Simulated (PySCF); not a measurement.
**Excitation energy of U²⁺ by level of theory**

U²⁺ [Rn] 5f4 (high-spin determinant) → U²⁺ [Rn] 5f3 6d1 (high-spin determinant), as a difference of total energies. All numbers are calculated (PySCF 2.14, scalar relativity by spin-free X2C-1e, in cc-pVDZ-X2C (9s8p6d4f1g, 100 functions)). Correlated levels: valence: [Xe] 4f14 5d10 frozen; valence and next inner shell: [Kr] 4d10 4f14 frozen. The calculations carry no spin-orbit coupling.

| method | excitation energy (eV) |
| --- | --- |
| UHF | -0.659 |
| LDA | 1.463 |
| PBE | 1.291 |
| PBE0 | 0.904 |
| MP2 (valence) | 0.320 |
| SCS-MP2 (valence) | 0.062 |
| MP2 (valence and next inner shell) | 0.424 |
| SCS-MP2 (valence and next inner shell) | 0.151 |

Problem. How much does correlation contribute at MP2 (valence and next inner shell)?

Solution. 0.424 − (-0.659) = 1.083 eV, measured against UHF.

A first-order spin-orbit estimate (lowest level to lowest level, LS coupling) adds -0.350 eV.

One determinant can mix LS terms or lose the atom's symmetry, so its energy needn't be that of a pure term.
